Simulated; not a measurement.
A nudged elastic band was laid between two geometries of F$_{2}$H$_{5}$HfNO$_{2}$ (11 atoms, charge 0, multiplicity 1).

Theory: RKS PBE0-D4/def2-SVP.

```json
{
  "movable images": "7",
  "climbing image": "yes",
  "spring": "5.0 eV/Å²",
  "optimiser": "quadratic models (default)",
  "start path": "through a guess of the saddle point",
  "force threshold": "0.05 eV/Å",
  "iteration limit": "60",
  "end points": "relaxed"
}
```

First end point:

```xyz
11
Properties=species:S:1:pos:R:3
Hf 0.045 -0.098 0.188
N -0.090 0.120 2.237
H -0.827 0.677 2.664
H 0.666 0.043 2.915
F 1.732 0.399 -0.602
O -1.216 1.239 -0.367
H -1.859 1.830 -0.752
F -0.782 -1.701 -0.565
O 1.261 -1.960 1.069
H 0.984 -2.715 0.531
H 0.797 -2.069 1.912
```

Last end point:

```xyz
11
Properties=species:S:1:pos:R:3
Hf 0.268 -0.416 -0.034
N 0.364 0.048 2.346
H -0.486 0.516 2.658
H 1.156 0.637 2.603
F 1.944 0.566 0.055
O -1.399 0.602 0.109
H -2.171 0.846 -0.402
F 0.243 -0.821 -1.922
O 0.231 -2.254 0.661
H 0.114 -3.132 0.295
H 0.445 -0.828 2.861
```

(1) What changes between the two ends?

(2) Give the energies along the band, and the barrier.

(3) What is the geometry of the highest image?

(4) What are the harmonic wavenumbers there?

Answers

(1) Bonds broken: O9–H11. Bonds formed: N2–H11.

(2) It converged. The highest image is number 2 of 0 to 8, 0.143 eV above the first end and 1.136 eV above the last; the last end lies 0.993 eV below the first. A vibrational analysis at the climbing image gives one clearly imaginary mode, 668i cm⁻¹: a first-order saddle point. The orbitals stay closed-shell, which can raise the energy where a bond breaks towards radicals; this wasn't checked here.

```tsv
image	path coordinate (Å)	energy (eV)	O9–H11 (Å)	N2–H11 (Å)
0	0.00	0.000	0.97	2.38
1	0.81	0.016	0.99	1.96
2	1.62	0.143	1.13	1.40
3	2.26	-0.425	1.69	1.05
4	2.90	-0.646	1.99	1.03
5	3.54	-0.787	2.19	1.02
6	4.18	-0.915	2.38	1.02
7	4.82	-0.983	2.65	1.02
8	5.46	-0.993	2.63	1.02
```

(3) 
```xyz
11
Properties=species:S:1:pos:R:3
Hf 0.137 -0.231 0.013
N 0.046 -0.142 2.217
H -0.868 -0.107 2.667
H 0.633 0.533 2.708
F 1.785 0.407 -0.733
O -1.071 1.233 -0.290
H -1.757 1.886 -0.407
F -0.815 -1.585 -0.977
O 1.068 -1.951 1.074
H 0.909 -2.898 1.009
H 0.643 -1.381 1.949
```

(4) 668i, 57, 128, 141, 169, 186, 198, 274, 322, 355, 366, 372, 532, 578, 632, 651, 660, 711, 715, 837, 1417, 1539, 1944, 3542, 3628, 3933, 4045 cm⁻¹.

The run took 6.4 min on 4 threads of Arm Neoverse V1, on a shared host, peak memory 0.36 GiB.
